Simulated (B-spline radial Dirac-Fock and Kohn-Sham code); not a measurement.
**Scattering functions of At⁸³⁺**

System: the At⁸³⁺ ion in the configuration 1s2.

Input file task.json (cfg lists n, l and occupation; rrms is the nuclear radius in fm):

```json
{"items": [{
  "Z": 85,
  "q": 83,
  "cfg": [[1, 0, 2]],
  "A": 210,
  "rrms": 5.5391,
  "do": ["scatter"],
  "s": [0.0, 0.05, 0.1, 0.15, 0.2, 0.25, 0.3, 0.35, 0.4, 0.45, 0.5, 0.6, 0.7, 0.8, 0.9, 1.0, 1.1, 1.2, 1.4, 1.6, 1.8, 2.0, 2.5, 3.0, 3.5, 4.0, 5.0, 6.0],
  "pz": [0, 0.1, 0.2, 0.3, 0.4, 0.5, 0.6, 0.8, 1.0, 1.2, 1.4, 1.6, 1.8, 2.0, 2.5, 3.0, 4.0, 5.0, 7.0, 10.0, 15.0, 20.0, 30.0, 40.0, 60.0, 100.0],
  "hv_scatter": [1000, 2000, 8047.8, 10000, 20000, 100000, 200000, 1000000]
}]}
```

Run with: `python xray_run.py task.json out`

Calculated with a radial B-spline solver, using relativistic Hartree-Fock (Dirac-Fock) wave functions, averaged over the configuration. f₀ is the Fourier transform of the spherical electron density, S the Waller-Hartree incoherent function, and s = sin θ/λ. The electron scattering factor follows from the Mott-Bethe formula f_e = 0.023934 Å⁻¹·(Z − f₀)/s².

```
s (Å⁻¹)     f₀      S  f_e (Å)
      0  2.000  0.000        –
   0.05  2.000  0.000  794.609
    0.1  2.000  0.000  198.652
   0.15  2.000  0.000   88.290
    0.2  2.000  0.000   49.663
   0.25  2.000  0.001   31.784
    0.3  2.000  0.001   22.073
   0.35  1.999  0.001   16.217
    0.4  1.999  0.002   12.416
   0.45  1.999  0.002    9.810
    0.5  1.999  0.002    7.946
    0.6  1.998  0.003    5.518
    0.7  1.998  0.005    4.054
    0.8  1.997  0.006    3.104
    0.9  1.996  0.008    2.453
      1  1.995  0.009    1.987
    1.1  1.994  0.011    1.642
    1.2  1.993  0.014    1.380
    1.4  1.991  0.018    1.014
    1.6  1.988  0.024    0.776
    1.8  1.985  0.030    0.613
      2  1.981  0.037    0.497
    2.5  1.971  0.058    0.318
      3  1.958  0.083    0.221
    3.5  1.943  0.112    0.162
      4  1.927  0.144    0.124
      5  1.887  0.219    0.080
      6  1.841  0.306    0.055
```

f₀ starts at the number of electrons, 2. The sum of ⟨r²⟩ over the electrons is 0.0006428 bohr². For an ion f_e diverges as s goes to zero, because of the net charge.
